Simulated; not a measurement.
Values are calculated unless marked as measured or tabulated.
All-electron atom: Ds in [Rn] 5f14 6d9 7s1 (a chosen configuration; the ground configuration is not known).

Level of theory: Dirac Kohn-Sham, exchange-only PBE, spin-unpolarised, spherical densities, point nucleus; open shells are shared between the two j in proportion to 2j + 1 (a radial shooting solver on a logarithmic mesh with Libxc functionals).

Energy parts (eV):
total: -1229613.06
kinetic: 1757374.20
electron-nucleus: -3409381.69
Hartree: 440704.89
exchange: -18310.46

Orbitals (lengths in bohr, moments of r in powers of bohr):
orbital  occ.  eigenvalue (eV)      <r>      <r^2>
1s1/2       2        -183489.2  0.01008  0.0001481
2s1/2       2        -36951.05  0.04145   0.002115
2p1/2       2        -35762.44  0.03247   0.001384
2p3/2       4        -25928.90  0.04557   0.002538
3s1/2       2        -9833.664   0.1098    0.01398
3p1/2       2        -9308.335   0.1020    0.01232
3p3/2       4        -6939.451   0.1253    0.01832
3d3/2       4        -6197.908   0.1069    0.01343
3d5/2       6        -5786.279   0.1133    0.01495
4s1/2       2        -2770.927   0.2359    0.06308
4p1/2       2        -2525.654   0.2322    0.06165
4p3/2       4        -1855.946   0.2751    0.08603
4d3/2       4        -1497.522   0.2667    0.08195
4d5/2       6        -1387.950   0.2782    0.08892
4f5/2       6        -916.9415   0.2577    0.07674
4f7/2       8        -884.9641   0.2631    0.07981
5s1/2       2        -698.8199   0.4689     0.2462
5p1/2       2        -592.6593   0.4787     0.2578
5p3/2       4        -404.0617   0.5642     0.3573
5d3/2       4        -256.0436   0.5998     0.4079
5d5/2       6        -229.2448   0.6259     0.4440
6s1/2       2        -117.4166   0.9742      1.058
6p1/2       2         -81.0533    1.051      1.238
5f5/2       6         -56.7525   0.7454     0.6496
5f7/2       8         -51.4036   0.7641     0.6834
6p3/2       4         -44.3383    1.299      1.897
7s1/2       1          -7.3845    2.681      8.228
6d3/2     3.6          -6.3834    1.852      4.073
6d5/2     5.4          -4.0053    2.064      5.162

The highest occupied level is 6d5/2 at -4.005 eV. The density falls to 0.001 e/bohr^3 at r = 4.52 bohr. Summed over all electrons, <r^2> = 81.89 bohr^2, which gives a Langevin (diamagnetic) susceptibility term of -64.9 x 10^-6 cm^3/mol.

Cost: the calculation behind this took 0.25 s of wall time on one thread (processor not recorded).
